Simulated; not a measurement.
Reactions of C₂H₅ClOSi, SMILES `C=C[SiH](O)Cl`.

Gas-phase electronic energies from the program, PBE0-D4/def2-TZVP geometries. CCSD(T)/CBS is the MP2 limit (def2-TZVPP, def2-QZVPP) plus CCSD(T) − MP2 in def2-TZVPP, frozen cores. This one scheme is used for every species, atoms too. No spin–orbit coupling; open shells (•) take unrestricted orbitals. Spin–orbit coupling would lower the free atoms: a little for Cl. Elements past krypton have def2 core potentials. Bonds to Ge, I, Sb are less sure, by a few kJ/mol each and by 10 to 20 or more in all where they break to atoms, as the def2 sets lack core-valence functions. Scalar relativity is left out up to krypton. One conformer a species, not always the lowest.

Q: Order these by ΔE at CCSD(T)/CBS, lowest first. (Estimate.)
A. `C=C[SiH](O)Cl` → `C=C(Cl)O[SiH3]`
B. `C=C[SiH](O)Cl` + `O[SiH2]S` → `C=C[SiH](O)S[SiH2]O` + HCl
C. `C=C[SiH](O)Cl` + `[SbH2][I]` → `C=C[SiH](O)I` + `[Cl][SbH2]`
D. `C=C[SiH](O)Cl` → Cl• + `C=C[SiH]O`•
E. `C=C[SiH](O)Cl` + `O=CC[SiH3]` → `O=CC[SiH](O)Cl` + `C=C[SiH3]`
F. `C=C[SiH](O)Cl` → `O/C=C/[SiH2]Cl`
G. `C=C[SiH](O)Cl` → `C[Si]1(Cl)CO1`
H. `C=C[SiH](O)Cl` + `CC(=S)[O][GeH3]` → `O[SiH](Cl)[O][GeH3]` + `C=CC(C)=S`

A: H (-1.53 eV), E (-0.04 eV), B (+0.31 eV), C (+0.48 eV), G (+0.97 eV), F (+1.64 eV), A (+2.48 eV), D (+5.15 eV).

Largest T1 diagnostic: 0.027, for `C=C[SiH]O`•, so its coupled-cluster energy is less sure.

Wall-clock times of runs on species here: CCSD(T)/def2-TZVPP single point (17 runs), 0.25 s to 7.3 min each. They ran on 2 to 4 threads of various AMD EPYC, Arm Neoverse and Intel Xeon processors (where recorded), plus one NVIDIA H100 GPU for one of the runs. Some shared hosts and GPUs; development build.
